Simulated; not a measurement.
Values are calculated unless marked as measured or tabulated.
Fm+, configuration [Rn] 5f12 7s1 (the NIST ground configuration).

Code: a radial shooting solver on a logarithmic mesh with Libxc functionals. Model: Dirac Kohn-Sham, XLYP, spin-unpolarised, spherical densities, point nucleus; open shells are shared between the two j in proportion to 2j + 1.

Energy parts (Ry):
part                        energy
total                  -69852.0139
kinetic                 90610.6755
electron-nucleus      -185009.8621
Hartree                 25676.2628
exchange-correlation    -1129.0900

Orbitals (lengths in bohr, moments of r in powers of bohr; r(90%) holds 90 % of the orbital's charge):
orbital	occ.	eigenvalue (Ry)	r(90%)
1s1/2	2	-10480.38	0.0224
2s1/2	2	-2022.386	0.0787
2p1/2	2	-1953.940	0.0677
2p3/2	4	-1523.364	0.0828
3s1/2	2	-523.8513	0.191
3p1/2	2	-492.9891	0.184
3p3/2	4	-391.6019	0.212
3d3/2	4	-344.8965	0.188
3d5/2	6	-325.4591	0.196
4s1/2	2	-139.9348	0.399
4p1/2	2	-125.7459	0.400
4p3/2	4	-98.22264	0.454
4d3/2	4	-76.34536	0.456
4d5/2	6	-71.47082	0.471
4f5/2	6	-42.63885	0.464
4f7/2	8	-41.28505	0.472
5s1/2	2	-32.45504	0.799
5p1/2	2	-26.62594	0.830
5p3/2	4	-19.49286	0.946
5d3/2	4	-11.09712	1.06
5d5/2	6	-10.04538	1.10
5f5/2	5.14286	-0.92253	1.78
5f7/2	6.85714	-0.77857	1.87
6s1/2	2	-4.88065	1.79
6p1/2	2	-3.16261	2.03
6p3/2	4	-2.08589	2.48
6d3/2	0	-0.48946	4.69
6d5/2	0	-0.44603	5.06
7s1/2	1	-0.71224	5.09
7p1/2	0	-0.44982	6.46
7p3/2	0	-0.36720	7.47

The highest occupied level is 7s1/2 at -9.691 eV. Summed over all electrons, <r^2> = 67.45 bohr^2, which gives a Langevin (diamagnetic) susceptibility term of -53.4 x 10^-6 cm^3/mol. The density falls to 0.001 e/bohr^3 at r = 4.36 bohr. For comparison, the ionisation energy in NIST's Atomic Spectra Database is 12.4 eV (semi-empirical). In exact Kohn-Sham theory the highest level is minus the ionisation energy, but local and semilocal functionals leave it too shallow, through self-interaction and a potential that decays too fast; potentials with the right tail come closer.

Run on one thread of a shared host, so times are rough (Arm Neoverse N1): 0.35 s of CPU time, 0.35 s wall, 16 iterations on 2686 mesh points.

Beside tabulated values, note that spin-unpolarised runs miss the spin-polarisation part of the exchange energy of open shells.
